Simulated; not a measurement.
C3H9O2Si, charge -1, singlet, at a GFN2-xTB geometry (a state made from the parent by changing its charge) (a gas-phase anion, which may not be bound at this level); BLYP/STO-3G.

The input:
Input:
```yaml
crystal:
  periodic: [false, false, false]
  atoms:
    - {symbol: C, position_ang: [2.46842346, 0.30477657, 0.59119244]}
    - {symbol: C, position_ang: [1.60192143, 0.33709671, -0.66871802]}
    - {symbol: O, position_ang: [0.34021329, 0.81336480, -0.42774031]}
    - {symbol: Si, position_ang: [-0.75926394, -0.26152185, 0.29288622]}
    - {symbol: C, position_ang: [-2.40721014, 0.60949017, -0.10839282]}
    - {symbol: O, position_ang: [-0.60552491, -1.73516665, -0.12118654]}
    - {symbol: H, position_ang: [2.01365806, -0.38414541, 1.29593960]}
    - {symbol: H, position_ang: [3.48071133, -0.02387669, 0.35682533]}
    - {symbol: H, position_ang: [2.50533093, 1.29449392, 1.04310792]}
    - {symbol: H, position_ang: [1.55114720, -0.68440977, -1.07387705]}
    - {symbol: H, position_ang: [2.08005575, 0.98685192, -1.42442120]}
    - {symbol: H, position_ang: [-0.57932770, 0.03223762, 1.75778108]}
    - {symbol: H, position_ang: [-3.19146877, 0.13585944, 0.47872011]}
    - {symbol: H, position_ang: [-2.67694303, 0.50066257, -1.15560617]}
    - {symbol: H, position_ang: [-2.40978391, 1.66986662, 0.12804844]}
basis:
  gaussian:
    orbitals: STO-3G
hamiltonian:
  xc: blyp
total_charge: -1
```

What the program printed (banner, timings and long lists left out):

```
Functional definition: BLYP
584 factors; integrals over basis functions are off by at most 4.4e-5 eV
mean field evaluation 1: about -15028.1710 eV, gradient 4.0e1 eV
mean field evaluation 2: about -14939.0518 eV, gradient 1.8e2 eV
mean field evaluation 4: about -15033.7910 eV, gradient 9.8e0 eV
mean field evaluation 8: about -15033.9343 eV, gradient 4.2e-1 eV
mean field evaluation 16: about -15033.9348 eV, gradient 1.4e-5 eV
mean field -15033.93481216 eV, -552.4869139800 hartree, gradient 1.4e-5 eV, S^2 0.000000; 0 other end points of the search recorded, 0 dependent functions left out
reference -15033.93509892 eV, -552.4869245180 hartree; 29, 29 occupied and 14, 14 virtual orbitals, 584 factors
Total energy: -15033.93509892 eV, -552.4869245180 hartree
```
